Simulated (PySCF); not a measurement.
Species: Ga(THT)H3, C4H11GaS.
Cartesian coordinates in Å at the PBE0-D3(BJ)/def2-SVP level; atoms count from 1:
```
atom  x, y, z in Å
Ga1    0.823    1.271   -2.187
S2     0.684    1.162    0.309
C3     1.204   -0.571    0.626
C4    -0.005   -1.260    1.243
C5    -1.234   -0.707    0.532
C6    -1.101    0.809    0.552
H7     2.084   -0.552    1.282
H8     1.488   -1.021   -0.337
H9     0.078   -2.354    1.142
H10   -0.058   -1.033    2.321
H11   -1.249   -1.056   -0.513
H12   -2.173   -1.025    1.009
H13   -1.664    1.312   -0.247
H14   -1.394    1.241    1.520
H15    2.395    1.180   -2.319
H16    0.095    2.656   -2.395
H17   -0.005   -0.052   -2.479
```

Definitions: NICS(0) = −σiso at the ring centroid; NICS(1) = −σiso and NICS(1)zz = −σzz at ±1 Å along the ring normal z. Level: GIAO B3LYP/pcSseg-1 (pcSseg-2 on Ga) (PySCF, non-relativistic, gas phase) on the PBE0-D3(BJ)/def2-SVP geometry, one conformer. Spin–orbit coupling is left out although an atom past zinc is present.

Ring bond lengths (Å): S2–C3 1.837, C3–C4 1.523, C4–C5 1.524, C5–C6 1.522, C6–S2 1.836.

Problem. Give the NICS values of each ring in ppm.

Solution. 
```tsv
ring	type	NICS(0)	NICS(1), two faces	NICS(1)zz, two faces	rms pucker (Å)	centre to ring atoms, mean (Å)
S2–C3–C4–C5–C6	5-membered ring with S	-8.5	-4.7 / -4.6	-5.7 / -6.1	0.19	1.37
```

Problem. What can be read from them?

Solution. 
- S2–C3–C4–C5–C6: mean NICS(1)zz -5.9 ppm, shielded. C3, C4, C5, C6 have four or more neighbours; no verdict on aromaticity is drawn.

Problem. What are the shieldings of the ring atoms and their hydrogens in the same run (means over atoms taken as equivalent)?

Solution. 
| atoms | environment | σ isotropic (ppm) |
| --- | --- | --- |
| S2 | sulfur bonded to 2 C and Ga | 486.6 |
| C3 (×2) | carbon bonded to C, S and 2 H | 136.1 |
| C4 (×2) | carbon bonded to 2 C and 2 H | 146.1 |
| H7 (×4) | hydrogen on carbon | 28.60 |
| H9 (×4) | hydrogen on carbon | 29.47 |

Problem. How do the values depend on the level or the medium?

Solution. 
```json
{"level": "B3LYP/pcSseg-1 (pcSseg-2 on Ga), gas", "NICS(0), S2–C3–C4–C5–C6": "-8.5", "mean NICS(1)zz, S2–C3–C4–C5–C6": "-5.9"}
{"level": "PBE/pcSseg-1 (pcSseg-2 on Ga), gas", "NICS(0), S2–C3–C4–C5–C6": "-8.6", "mean NICS(1)zz, S2–C3–C4–C5–C6": "-6.2"}
{"level": "PBE0/pcSseg-1 (pcSseg-2 on Ga), gas", "NICS(0), S2–C3–C4–C5–C6": "-8.8", "mean NICS(1)zz, S2–C3–C4–C5–C6": "-6.2"}
```

The geometry is the same throughout.

Wall-clock times with 17 atoms in the input: B3LYP/pcSseg-1 Ga:pcSseg-2 NMR shielding, 30 s; PBE/pcSseg-1 Ga:pcSseg-2 NMR shielding, 42 s; PBE0/pcSseg-1 Ga:pcSseg-2 NMR shielding, 43 s. They ran on one thread of Arm Neoverse V1. This isn't a like-for-like benchmark. The hosts were shared with other jobs, which can slow a run.
